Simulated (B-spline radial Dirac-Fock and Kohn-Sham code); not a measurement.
Model: multi-electron Dirac-Fock with separately optimised hole states, Breit and Lamb-shift corrections added in first order. Program: a B-spline atomic structure program. Free atoms and ions in their tabulated ground configurations, energies from the vacuum level.

Q: Order these levels by binding energy, lowest first.
A. Cr⁴⁺ 3p3/2
B. Xe⁵⁺ 5p
C. Ac⁴⁺ 5d3/2
D. Db⁵⁺ 6p3/2
E. Db⁵⁺ 5f5/2
F. Bi⁶⁺ 5d

A: B (64.43 eV), E (85.75 eV), D (89.94 eV), F (106.0 eV), A (113.7 eV), C (128.1 eV).

Values without a named source are computed, but for edge energies of neutral atoms, which are taken from tables.
